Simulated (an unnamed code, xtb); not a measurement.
One start, two levels: CH6F2Si2 (intended: SMILES FC(F)[SiH2][SiH3]), every atom displaced at random, sigma 0.30 A.

```xyz
11

F      1.2930    -0.3972     2.0406
C      0.5354    -1.8988     0.2869
F      0.5819    -2.5363    -0.5867
Si    -0.9031     0.5472     0.1544
Si     0.3608     1.6743    -0.1328
H     -0.2356    -2.0718     1.2701
H     -1.6527    -0.7484    -0.6943
H     -1.0996     0.8279     1.4726
H     -0.7464     2.1821    -0.8380
H      0.4791     0.7234    -2.6912
H      1.3871     1.6974    -0.2816
```
Charge 0, spin multiplicity 1.

With GFN2-xTB as run in xtb the first stationary point (minimum) lies 2990.5 kJ/mol below the start; the intended bonds are there; point group C1.

What does B3LYP (VWN5)/def2-TZVP, restricted in the unnamed code give from the same start?

The same connectivity: the first stationary point (minimum) lies 2153.3 kJ/mol below the start; the intended bonds are there; point group Cs.
Distances (Å): F1–C2 1.379, C2–F3 1.379, C2–Si4 1.931, C2–H6 1.094, Si4–Si5 2.352, Si4–H7 1.484, Si4–H8 1.484, Si5–H9 1.484, Si5–H10 1.481, Si5–H11 1.481; angles (°): F1–C2–F3 107.1, F1–C2–Si4 110.2, F1–C2–H6 106.9, F3–C2–Si4 110.2, F3–C2–H6 106.9, Si4–C2–H6 115.2, C2–Si4–Si5 110.7, C2–Si4–H7 106.7, C2–Si4–H8 106.6, Si5–Si4–H7 111.9, Si5–Si4–H8 111.9, H7–Si4–H8 108.7, Si4–Si5–H9 108.5, Si4–Si5–H10 110.3 (the first ones only).  Bonds are judged by distance (1.2 times the sum of covalent radii, 1.32 for bridging hydrogen, 1.5 where pieces are held stiffly; atoms across a flat four-ring of two O, N, S or halogen bridges, and doubly bridged s-block atoms, are not joined).
